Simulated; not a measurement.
C$_{4}$H$_{11}$Ge, charge +1, singlet, geometry from GFN2-xTB (a state made from the parent by changing its charge); R2SCAN/pcseg-1 run with an electronic-structure code.

Input for the program:
Input:
```yaml
crystal:
  periodic: [false, false, false]
  atoms:
    - {symbol: C, position_ang: [-2.33340992, -0.63939662, 1.51171366]}
    - {symbol: C, position_ang: [-1.16621389, -0.70115330, 0.53092335]}
    - {symbol: C, position_ang: [-1.61245654, -0.36130736, -0.88704989]}
    - {symbol: C, position_ang: [-0.07879338, 0.29496389, 0.96632445]}
    - {symbol: Ge, position_ang: [1.28939381, 0.34124100, -0.48442085]}
    - {symbol: H, position_ang: [-3.09675328, -1.35495684, 1.21844561]}
    - {symbol: H, position_ang: [-2.77908683, 0.35185448, 1.52058642]}
    - {symbol: H, position_ang: [-2.00948035, -0.88551293, 2.51892825]}
    - {symbol: H, position_ang: [-0.75224867, -1.71707379, 0.54369078]}
    - {symbol: H, position_ang: [-2.02538565, 0.64591015, -0.93716375]}
    - {symbol: H, position_ang: [-0.74314309, -0.41322516, -1.57697891]}
    - {symbol: H, position_ang: [-2.36073440, -1.06247689, -1.24842359]}
    - {symbol: H, position_ang: [0.38816384, 0.00332565, 1.91207573]}
    - {symbol: H, position_ang: [-0.48841601, 1.30663277, 1.07396629]}
    - {symbol: H, position_ang: [1.67556514, 1.55249529, -1.34548512]}
    - {symbol: H, position_ang: [2.07615953, -0.90532411, -0.90964425]}
basis:
  gaussian:
    orbitals: pcseg-1.json
    final_grid: {core_spheres: 4, valence_spheres: 8, degree: 17}
hamiltonian:
  xc: r2scan
total_charge: 1
```
The basis file holds pcseg-1 in the JSON format of the Basis Set Exchange.

Q: What does the program print? Leave out banner, timings and long lists.

A: 
```
Functional definition: r2SCAN
1606 factors; their error is unknown
mean field evaluation 1: about -60802.5746 eV, gradient 9.6e1 eV
mean field evaluation 2: about -60612.3975 eV, gradient 2.3e2 eV
mean field evaluation 4: about -60826.6253 eV, gradient 1.5e1 eV
mean field evaluation 8: about -60827.3234 eV, gradient 4.2e-1 eV
mean field evaluation 16: about -60827.2261 eV, gradient 2.4e-3 eV
mean field -60827.22605067 eV, -2235.3593271874 hartree, gradient 3.4e-5 eV, S^2 0.000000; 0 other end points of the search recorded, 0 dependent functions left out
reference -60827.22606315 eV, -2235.3593276460 hartree; 33, 33 occupied and 105, 105 virtual orbitals, 1606 factors
Total energy: -60827.22606315 eV, -2235.3593276460 hartree
```
